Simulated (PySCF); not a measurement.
These 4 structures share the formula C7H13BO2. Level of theory: PySCF 2.14.0, PBE0-D3(BJ)/def2-SVP geometry optimisation, gas phase. Energies are electronic, without zero-point or thermal terms, for one conformer each. No frequencies were run at this level. Point groups hold within 0.08 Å.

**Question.** Order them by energy at this level, lowest first, and give relative energies in kcal/mol.
A. `[CH3:1][CH2:2][C@:3]12[CH2:4][C@:5]([B:6]([OH:7])[OH:8])([CH2:9]1)[CH2:10]2` with C1–C2–C3–C4 -179°, C4–C5–B6–O7 -164°, C5–B6–O7–H -179°, C5–B6–O8–H -2°
B. `[CH2:1]=[CH:2][C@@H:3]1[CH2:4][CH2:5][C@H:6]([B:7]([OH:8])[OH:9])[CH2:10]1` with C1–C2–C3–C4 -119°, C5–C6–B7–O8 150°, C6–B7–O8–H 177°, C6–B7–O9–H -177°, C2–C3–C4–C5 -149°, C3–C4–C5–C6 -2°, C4–C5–C6–B7 149°, C5–C6–C10–C3 -42°
C. `[BH:1]1[O:2][CH2:3][CH2:4][C@H:5]([CH:6]2[CH2:7][CH2:8][CH2:9]2)[O:10]1` with C4–C5–C6–C7 -173°, O10–B1–O2–C3 0°, B1–O2–C3–C4 28°, O2–C3–C4–C5 -53°, C3–C4–C5–C6 173°
D. `[CH2:1]=[CH:2][C@@H:3]1[CH2:4][CH2:5][C@@H:6]([B:7]([OH:8])[OH:9])[CH2:10]1` with C1–C2–C3–C4 -124°, C5–C6–B7–O8 -24°, C6–B7–O8–H -179°, C6–B7–O9–H -1°, C2–C3–C4–C5 -81°, C3–C4–C5–C6 -24°, C4–C5–C6–B7 -128°, C5–C6–C10–C3 25°

**Answer.** D (0.0), B (2.2), C (15.8), A (26.3).

As drawn, the lowest has a C=C bond outside aromatic rings, which the highest lacks; the highest has a four-membered ring and a quaternary carbon, which the lowest lacks. Neighbours under 2.5 kcal/mol apart (C=C[C@@H]1CC[C@@H](B(O)O)C1 and C=C[C@@H]1CC[C@H](B(O)O)C1) can change places with a better method, another conformer or zero-point energy. C=C[C@@H]1CC[C@@H](B(O)O)C1 and C=C[C@@H]1CC[C@H](B(O)O)C1 are stereoisomers, 2.2 kcal/mol apart in the conformers taken.

```tsv
SMILES	E (Eh)	E rel (kcal/mol)	dipole (D)	point group	A, B, C (MHz)
C=C[C@@H]1CC[C@@H](B(O)O)C1	-449.13554	0.0	1.19	C1	2852, 701.9, 623.3
C=C[C@@H]1CC[C@H](B(O)O)C1	-449.13209	2.2	3.09	C1	2847, 647.3, 592.1
B1OCC[C@H](C2CCC2)O1	-449.11035	15.8	2.93	C1	3238, 822.4, 758.5
CC[C@]12C[C@](B(O)O)(C1)C2	-449.09364	26.3	1.23	C1	3296, 712.2, 653.2
```

**Question.** How do the relative energies change in single points at PBE0/pcSseg-1 (no added dispersion term) on the same geometries?

**Answer.** 
```tsv
SMILES	PBE0-D3(BJ)/def2-SVP (kcal/mol)	PBE0/pcSseg-1 (kcal/mol)	shift
C=C[C@@H]1CC[C@@H](B(O)O)C1	0.0	0.0	0.0
C=C[C@@H]1CC[C@H](B(O)O)C1	2.2	2.1	-0.1
B1OCC[C@H](C2CCC2)O1	15.8	18.0	+2.2
CC[C@]12C[C@](B(O)O)(C1)C2	26.3	27.2	+0.9
```

Each column counts from its own lowest isomer. The order is unchanged; the largest shift is 2.2 kcal/mol.

**Question.** As an exercise, what shares would exp(−E/RT) give at 500 K from these electronic energies alone (no entropy, no degeneracies)?

**Answer.** RT = 0.994 kcal/mol: C=C[C@@H]1CC[C@@H](B(O)O)C1 89.8 %, C=C[C@@H]1CC[C@H](B(O)O)C1 10.2 %, B1OCC[C@H](C2CCC2)O1 under 0.1 %, CC[C@]12C[C@](B(O)O)(C1)C2 under 0.1 %.

Wall times with 23 atoms in the input: PBE0/pcSseg-1 NMR shielding (4 runs), 39 to 47 s each; PBE0-D3(BJ)/def2-SVP geometry optimisation (4 runs), 3.2 to 6.5 min each. They ran on one thread of Arm Neoverse V2 (where recorded). Each time covers all that its run computed. Some hosts were shared with other jobs.
